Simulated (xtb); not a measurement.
xtb input:

```bash
xtb mol.xyz --gfn 2 --sp --chrg 0 --uhf 2
```
mol.xyz:
```
4

F     -0.89057474    -1.27322124    -0.24797062
As     0.08678798     0.12407751     0.02416515
F      1.73539527    -0.60398716     0.07682291
F     -1.16304310     1.42225755     0.08254218
```

Problem. Which total energy does the run end on?

Solution. -16.49175 Eh (GFN2-xTB).
